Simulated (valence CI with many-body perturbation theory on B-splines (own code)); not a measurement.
## Th18+: key properties

Computed by relativistic CI+MBPT: four valence electrons over a frozen Dirac-Fock core [Xe] 4f14, a basis of 7 s, 7 p, 8 d, 6 f, 4 g, 1 h functions for each j, with the one-electron correlation potential Σ1, the two-electron term Σ2, the three-electron term Σ3, Breit, model QED; selected CI, second order for the rest, scaled by the run's own slope (own B-spline code, finite nucleus).

No measured spectrum was set against this ion. As an estimate, terms of the open shell hold to 2 to 4 % of their energy, and close levels can change places. Excitations out of the core, of the other parity, are not computed and may begin above about 71.3 eV (a cautious bound); beyond it only levels of the ground parity were kept, without lifetimes.

Levels are named by their leading jj configuration (3d3/2^4 stands for four electrons in 3d with j = 3/2), which in mixed levels can hold well under half, so a name can repeat and another be missing.

Rates and lifetimes use the calculated energies. Strong lines usually hold to 10 to 20 %, long lifetimes can be off by a factor of two.

(1) What is the ground level?

(2) What is the ionisation energy?

(3) How well does LS coupling describe the low levels?

## Answers

(1) (5d3/2^4) J=0, composition 57 % 5d⁴ ³P + 32 % 5d⁴ ⁵D + 11 % 5d⁴ ¹S.

(2) 425.62 eV; NIST lists 424 ± 3 eV (theoretical).

(3) Among the lowest 20 levels the leading LS term, summed over configurations, holds 47 % on average. For single configurations the figures are 47 % in LS and 92 % in jj coupling. Terms mix most in the J = 3 level at 10.00 eV, where the leading one holds 29 %.

Time and hardware: the run behind this took 5.2 min of wall time on one thread of Intel Xeon at 2.3 GHz. The host was shared with other jobs, which can slow a run.
